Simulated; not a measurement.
Values are calculated unless marked as measured or tabulated.
Species: the fermium ion Fm3.75+. Configuration: [Hg] 5f(up 5.5, down 5.5) 6p(up 2.75, down 2.5) (fractional occupations, a model configuration).

Level of theory: scalar-relativistic Kohn-Sham, PBEsol, spin-polarised, spherical densities, point nucleus (a radial shooting solver on a logarithmic mesh with Libxc functionals).

Energy parts (hartree):
total: -34722.2742
kinetic: 42671.0220
electron-nucleus: -89468.3575
Hartree: 12616.6400
exchange-correlation: -541.5787

Orbitals (lengths in bohr, moments of r in powers of bohr; <r^-3> diverges for s and p1/2; r(90%) holds 90 % of the orbital's charge):
orbital,occ.,eigenvalue (hartree),<r^4>,<r>,<r^-3>,r(90%)
1s up,1,-5254.829,1.228e-07,0.01196,-,0.0224
1s down,1,-5254.828,1.228e-07,0.01196,-,0.0224
2s up,1,-1016.582,0.00001611,0.05021,-,0.0788
2s down,1,-1016.582,0.00001611,0.05021,-,0.0788
2p up,3,-815.2053,0.00001625,0.04812,68410,0.0789
2p down,3,-815.2049,0.00001625,0.04812,68410,0.0789
3s up,1,-264.3928,0.0005676,0.1299,-,0.191
3s down,1,-264.3925,0.0005676,0.1299,-,0.191
3p up,3,-209.6291,0.0007313,0.1364,17160,0.204
3p down,3,-209.6288,0.0007313,0.1364,17160,0.204
3d up,5,-168.6041,0.0005721,0.1247,1750,0.193
3d down,5,-168.6038,0.0005721,0.1247,1750,0.193
4s up,1,-71.59474,0.01101,0.2791,-,0.399
4s down,1,-71.59432,0.01101,0.2791,-,0.399
4p up,3,-53.79864,0.01612,0.3048,4714,0.439
4p down,3,-53.79819,0.01612,0.3048,4714,0.439
4d up,5,-38.17285,0.01979,0.3150,445.3,0.464
4d down,5,-38.17237,0.01979,0.3150,445.3,0.464
4f up,7,-22.36521,0.02008,0.3047,102.7,0.467
4f down,7,-22.36475,0.02008,0.3047,102.7,0.467
5s up,1,-17.61588,0.1785,0.5658,-,0.797
5s down,1,-17.61500,0.1785,0.5658,-,0.797
5p up,3,-11.90728,0.3057,0.6429,1221,0.913
5p down,3,-11.90648,0.3056,0.6429,1221,0.913
5d up,5,-6.55163,0.5854,0.7419,96.99,1.08
5d down,5,-6.55043,0.5848,0.7418,97.01,1.08
6s up,1,-3.68949,4.050,1.230,-,1.74
6s down,1,-3.68359,4.045,1.229,-,1.74
6p up,2.75,-2.32578,9.834,1.524,199.2,2.18
6p down,2.5,-2.31874,9.850,1.524,199.3,2.18
5f up,5.5,-1.67722,3.316,1.046,12.23,1.65
5f down,5.5,-1.67370,3.304,1.045,12.26,1.65

The highest occupied level is 5f down at -45.544 eV. Spin moment in Bohr magnetons: 0.25.

Run on one thread of a shared host, so times are rough (Arm Neoverse N1): 0.5 s of CPU time, 0.5 s wall, 15 iterations on 2523 mesh points.
